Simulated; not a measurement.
Reactions of CH7B2FSi, SMILES `BB(C)[SiH2]F`.

Gas-phase electronic energies from the program, PBE0-D4/def2-TZVP geometries. CCSD(T)/CBS is the MP2 limit (def2-TZVPP, def2-QZVPP) plus CCSD(T) − MP2 in def2-TZVPP, frozen cores. This one scheme is used for every species. One conformer a species, not always the lowest.

```json
{"reaction": "`BB(C)[SiH2]F` → `BCB[SiH2]F`", "MP2/CBS(def2) (kJ/mol)": "-19"}
{"reaction": "`BB(C)[SiH2]F` + `NC[SiH2]O` → `CO[SiH2]CN` + `BB[SiH2]F`", "MP2/CBS(def2) (kJ/mol)": "107"}
{"reaction": "`BB(C)[SiH2]F` + `CN(C)[SiH3]` → `BN(C)[SiH3]` + `CB(C)[SiH2]F`", "MP2/CBS(def2) (kJ/mol)": "-232"}
{"reaction": "`BB(C)[SiH2]F` + `CSC=O` → `BSC=O` + `CB(C)[SiH2]F`", "MP2/CBS(def2) (kJ/mol)": "-138"}
{"reaction": "`BB(C)[SiH2]F` → `BBC` + `F[SiH]`", "MP2/CBS(def2) (kJ/mol)": "207"}
{"reaction": "`BB(C)[SiH2]F` + `BNC` → `BN(C)[SiH2]F` + `BBC`", "MP2/CBS(def2) (kJ/mol)": "-72"}
{"reaction": "`BB(C)[SiH2]F` + H₂ → `BB[SiH2]F` + CH₄", "MP2/CBS(def2) (kJ/mol)": "-23"}
{"reaction": "`BB(C)[SiH2]F` + `BC(F)C[SiH3]` → `BC(F)[SiH2]F` + `BB(C)C[SiH3]`", "MP2/CBS(def2) (kJ/mol)": "-68"}
{"reaction": "`BB(C)[SiH2]F` + `BCl` → `BB(C)BCl` + `F[SiH3]`", "MP2/CBS(def2) (kJ/mol)": "-11"}
{"reaction": "`BB(C)[SiH2]F` + HCl → `BB(C)Cl` + `F[SiH3]`", "MP2/CBS(def2) (kJ/mol)": "-116"}
```

(1) Give the CCSD(T)/CBS values in the same order. (An estimate is asked.)

Largest T1 diagnostic: 0.018, for `BSC=O`.

Results:

(1) The calculation gave: -15, 100, -224, -133, 194, -65, -28, -63, -9, -107 kJ/mol.

Wall-clock times of runs on species here (2 to 15 atoms): PBE0-D4/def2-TZVPP single point (24 runs), 0.05 to 6.5 s each; MP2/def2-QZVPP single point (18 runs), 4.6 to 52 s each; PBE0-D4/def2-TZVP relaxation (24 runs), 0.15 to 96 s each; PBE0-D4/def2-TZVP vibrational analysis (20 runs), 0.15 s to 5.4 min each. They ran on 2 to 4 threads of various AMD EPYC, Arm Neoverse and Intel Xeon processors (where recorded). Some hosts were shared, so the times are rough. The program was a development build.
